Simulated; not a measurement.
Pa LX, 32 electrons, occupied as [Ar] 3d10 4s2 4p2 (the NIST ground configuration).

Calculated with a radial shooting solver on a logarithmic mesh with Libxc functionals: Dirac Kohn-Sham, PBE, spin-unpolarised, spherical densities, point nucleus; open shells are shared between the two j in proportion to 2j + 1.

Energy parts (eV):
total: -664516.92
kinetic: 825868.84
electron-nucleus: -1592366.83
Hartree: 110974.57
exchange-correlation: -8993.50

Orbitals (lengths in bohr, moments of r in powers of bohr; r(90%) holds 90 % of the orbital's charge):
orbital      occ.  eigenvalue (eV)      <r>  r(90%)  small-component weight
1s1/2           2        -116326.7  0.01386  0.0256                1.24e-01
2s1/2           2        -24454.83  0.05734  0.0906                2.94e-02
2p1/2           2        -23708.54  0.04651  0.0786                2.94e-02
2p3/2           4        -20066.20  0.05655  0.0919                2.50e-02
3s1/2           2        -8578.478   0.1470   0.216                1.04e-02
3p1/2           2        -8251.569   0.1380   0.208                1.03e-02
3p3/2           4        -7379.588   0.1549   0.231                9.10e-03
3d3/2           4        -6881.174   0.1332   0.206                8.93e-03
3d5/2           6        -6700.266   0.1382   0.212                8.62e-03
4s1/2           2        -4201.085   0.2914   0.413                4.76e-03
4p1/2    0.666667        -4057.289   0.2860   0.410                4.69e-03
4p3/2     1.33333        -3754.917   0.3098   0.442                4.29e-03

The highest occupied level is 4p3/2 at -3754.9 eV. For comparison, the ionisation energy in NIST's Atomic Spectra Database is 4077 eV (theoretical). In exact Kohn-Sham theory the highest level is minus the ionisation energy, but local and semilocal functionals leave it too shallow, through self-interaction and a potential that decays too fast; potentials with the right tail come closer. The density falls to 0.001 e/bohr^3 at r = 0.76 bohr. Summed over all electrons, <r^2> = 0.8497 bohr^2, which gives a Langevin (diamagnetic) susceptibility term of -0.673 x 10^-6 cm^3/mol.

Beside tabulated values, note that spin-unpolarised runs miss the spin-polarisation part of the exchange energy of open shells.

Cost: the run behind this needed 0.11 s of wall time on one thread (processor not recorded).
